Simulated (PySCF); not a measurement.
Highest orbital energy against ionisation energy along the noble gases

Calculated with PySCF 2.14, no spin-orbit coupling. Each cell gives −ε(HOMO) / ΔSCF in eV; NIST values include spin-orbit coupling, (s) semi-empirical, (t) theoretical.

```
                             species              UHF              LDA              PBE             PBE0           r2SCAN  NIST (lowest levels)
 He⁺ (aug-cc-pVTZ-DK, spin-free X2C)  54.396 / 54.396  41.109 / 52.821  42.043 / 54.238  45.173 / 54.316  43.223 / 54.408            54.418 (t)
 Ne⁺ (aug-cc-pVTZ-DK, spin-free X2C)  42.083 / 39.247  31.242 / 41.414  31.244 / 41.130  34.220 / 40.990  32.025 / 41.119                40.963
 Ar⁺ (aug-cc-pVTZ-DK, spin-free X2C)  27.614 / 26.359  21.578 / 27.804  21.536 / 27.584  23.329 / 27.597  21.984 / 27.663                27.630
 Kr⁺ (aug-cc-pVTZ-DK, spin-free X2C)  24.210 / 23.232  19.164 / 24.611  19.032 / 24.304  20.598 / 24.344  19.452 / 24.418                24.360
Xe⁺ (aug-cc-pVTZ-DK3, spin-free X2C)  20.868 / 20.069  16.756 / 21.384  16.585 / 21.059  17.919 / 21.107  16.923 / 21.103            20.975 (s)
Rn⁺ (aug-cc-pVTZ-DK3, spin-free X2C)  19.567 / 18.843  15.799 / 20.171  15.589 / 19.818  16.841 / 19.861  15.894 / 19.804      18.99 ± 0.06 (t)
```

Task: How far is −ε(HOMO) from ΔSCF on average for each method, and why?

Result: UHF 1.10 eV; LDA -7.09 eV; PBE -7.02 eV; PBE0 -5.02 eV; r2SCAN -6.50 eV. Hartree-Fock orbital energies lack relaxation and so exceed the ΔSCF value; semilocal functionals have convex E(N) from self-interaction, so their HOMO lies far too high; exact exchange moves hybrids part of the way back.

Time and hardware: 3 of the runs behind this (PySCF) needed 2.3 to 8.1 s of wall time each, on one thread of Arm Neoverse V2. The hosts were shared, so the times are rough. Work shared with other runs, such as the integrals, isn't counted.
